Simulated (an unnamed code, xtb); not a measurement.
One start relaxed at several levels (xtb for GFN2-xTB, else the unnamed code in def2-TZVP; the unnamed code runs restricted): isotetrasilane (intended: SMILES [SiH3][SiH]([SiH3])[SiH3]), torsions set: Si1-Si2-Si3-H9 = 120 deg, Si1-Si2-Si4-H12 = 60 deg.

```xyz
14

Si    -2.2181    -0.1395     0.0199
Si     0.0162     0.4129     0.3738
Si     1.0228     1.2693    -1.5431
Si     1.2091    -1.3387     1.3311
H     -3.0170     0.9603    -0.5241
H     -2.3220    -1.2403    -0.9418
H     -2.9106    -0.5852     1.2318
H      0.0182     1.5138     1.3688
H      1.5370     2.6307    -1.3726
H      0.0555     1.3297    -2.6420
H      2.1461     0.4634    -2.0275
H      1.2221    -2.5562     0.5167
H      2.6146    -1.0093     1.5862
H      0.6261    -1.7104     2.6230
```
Charge 0, spin multiplicity 1.

Bonds are judged by distance (1.2 times the sum of covalent radii, 1.32 for bridging hydrogen, 1.5 where pieces are held stiffly; atoms across a flat four-ring of two O, N, S or halogen bridges, and doubly bridged s-block atoms, are not joined).

| level | first stationary point | lowering from it (kcal/mol) | final structure | point group | Si–Si bonds (Å) | Si–H bonds (Å) | lowest mode (cm⁻¹) | rough cost (core-s, shared machine) |
|---|---|---|---|---|---|---|---|---|
| GFN2-xTB | minimum | 0.0 | same bonds | C1 (Si frame close to threefold symmetric) | 2.328 | 1.465 to 1.484 | 33 | - |
| PBE-D3(BJ) | minimum | 0.0 | same bonds | C3v | 2.345 | 1.497 to 1.502 | 72 | 300 |
| PBE0-D3(BJ) | minimum | 0.0 | same bonds | C3v | 2.337 | 1.488 to 1.492 | 75 | 500 |
